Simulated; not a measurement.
Reactions of CH4Cl2Si, SMILES `ClC[SiH2]Cl`.

Program: an electronic-structure code. Geometries: PBE0-D4/def2-TZVP. ΔE: electronic, gas phase. CCSD(T)/CBS adds triple-zeta CCSD(T) − MP2 to the extrapolated MP2 energy (def2 sets, frozen cores). This one scheme is used for every species. DFT in def2-TZVPP. Elements past krypton have def2 core potentials. For Br, Ge, I, Te outer-core shells are correlated without core-valence functions, which leaves a few kJ/mol of doubt a bond. Scalar relativity is left out up to krypton. Each species was taken in one conformer, which may not be the lowest.

| reaction | ωB97M-V (eV) | CCSD(T)/CBS(def2) (eV) |
| --- | --- | --- |
| `ClC[SiH2]Cl` + HBr → `Cl[SiH2]Br` + `CCl` | -0.98 | -1.00 |
| `ClC[SiH2]Cl` + `CNC` → `CNC[SiH2]Cl` + `CCl` | 0.07 | 0.08 |
| `ClC[SiH2]Cl` + `FC[SiH2]I` → `ClC[SiH](Cl)I` + `FC[SiH3]` | 0.00 | 0.00 |
| `ClC[SiH2]Cl` + `N[Si](F)(F)Cl` → `F[Si](F)(Cl)N[SiH2]Cl` + `CCl` | -0.71 | -0.72 |
| `ClC[SiH2]Cl` → `CCl` + `[SiH]Cl` | 1.93 | 2.00 |
| `ClC[SiH2]Cl` + `C[NH][GeH2][Cl]` → `C[N]([SiH2]Cl)[GeH2][Cl]` + `CCl` | -0.74 | -0.76 |
| `ClC[SiH2]Cl` + CH₃NH₂ → `CN[SiH2]CCl` + HCl | 0.48 | 0.47 |
| `ClC[SiH2]Cl` → `ClCCl` + `[SiH2]` | 4.11 | 4.15 |
| `ClC[SiH2]Cl` + H₂ → `C[SiH2]Cl` + HCl | -1.01 | -1.00 |
| `ClC[SiH2]Cl` + H₂Te → `ClC[SiH2][TeH]` + HCl | 0.42 | 0.33 |

Largest T1 diagnostic: 0.014, for `[SiH2]`.

Wall-clock times of runs on species here: PBE0-D4/def2-TZVP vibrational analysis (17 runs), 0.15 s to 4 min each. They ran on 2 to 4 threads of various AMD EPYC, Arm Neoverse and Intel Xeon processors (where recorded), plus one NVIDIA H100 GPU for one of the runs. Some shared hosts and GPUs; development build.
